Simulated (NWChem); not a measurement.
|  | SMILES | formula | geometry optimised at |
|---|---|---|---|
| A | [PH][SiH3] | SiPH4, doublet | PBE0/def2-SVP, spin-unrestricted |
| B | O=[S]F | SOF, doublet | PBE0/def2-SVP, spin-unrestricted |
| C | [CH]=CCl | C2H2Cl, doublet | PBE0/def2-SVP, spin-unrestricted |
| D | [SiH3][NH] | SiNH4, doublet | PBE0/def2-SVP, spin-unrestricted |

Question: Rank by dipole moment, lowest first, as NWChem gives it at B3LYP/def2-TZVP.

Answer: A (0.54 D), C (0.83 D), D (1.43 D), B (1.80 D)
